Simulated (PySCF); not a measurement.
# A computed series [M(NC)2]2+

Computed with PySCF 2.14.0, PBE0, def2-SVP on the ligands, density fitting, scalar-relativistic core potentials, no spin-orbit coupling, vacuum. Each member is relaxed from one template within its symmetry. Distances are means of the shortest metal–ligand contacts, charges and spins Mulliken's; removal energies are rigid, with the ligand's formal charge and no counterpoise, so too large; for an anion taken off a cation in vacuum most of it is the attraction of opposite charges, and multiply charged cations can part far more cheaply with an electron moved from ligand to metal. lcecp potentials hold a fixed number of 4f electrons in the core, out of states, spins and gaps. Ligands: NC cyanide bound by N.

```csv
metal,basis on the metal,point group,M–NC (Å),charge on M (e),removal of one NC (eV),"strongest infrared band, degenerate modes summed (cm⁻¹)",unstable modes (below −25 cm⁻¹)
Ce,lcecp-2-SVP with ECP46,C2v,2.046,2.12,21.20,1857,0
Tb,lcecp-2-SVP with ECP53,C2v,1.970,2.00,22.16,1842,0
```

Question: Order these by the M–NC distance, lowest first.
A. Pb, def2-SVP with ECP60
B. Dy, lcecp-2-SVP with ECP54
C. Pr, lcecp-2-SVP with ECP47
D. Hf, def2-SVP with ECP60
E. Nd, lcecp-2-SVP with ECP48

Answer: D (1.918), B (1.961), E (2.027), C (2.041), A (2.344).

Question: What else do they give?

Answer: 
| metal | basis on the metal | point group | M–NC (Å) | charge on M (e) | removal of one NC (eV) | strongest infrared band, degenerate modes summed (cm⁻¹) | unstable modes (below −25 cm⁻¹) |
| --- | --- | --- | --- | --- | --- | --- | --- |
| Pr | lcecp-2-SVP with ECP47 | C2v | 2.041 | 2.01 | 21.36 | 1850 | 0 |
| Nd | lcecp-2-SVP with ECP48 | C2v | 2.027 | 2.02 | 21.52 | 1848 | 0 |
| Dy | lcecp-2-SVP with ECP54 | C2v | 1.961 | 1.97 | 22.26 | 1842 | 0 |
| Hf | def2-SVP with ECP60 | C2v | 1.918 | 1.92 | 22.76 | 1859 | 0 |
| Pb | def2-SVP with ECP60 | C2v | 2.344 | 1.59 | 21.55 | 216 | 0 |

From Ce to Dy the M–NC distance shrinks by 0.09 Å, the lanthanide contraction, and the energy to remove one NC rises by 1.06 eV.

One start shape was tried for each, so a minimum needn't be the lowest isomer. Oxidation states forced by the potential, rare, strongly oxidising or of another configuration in reality: [Pr(NC)2]2+, [Nd(NC)2]2+, [Tb(NC)2]2+, [Dy(NC)2]2+. Small gap, closed shell not tested for a spin-broken solution: [Pb(NC)2]2+.

Timing: 28 timed runs behind this (inputs of 5 atoms) took 0.4 to 91 s of wall time each (median 17 s), on 2 threads of various Arm Neoverse and Intel Xeon processors. The hosts were shared with other jobs.
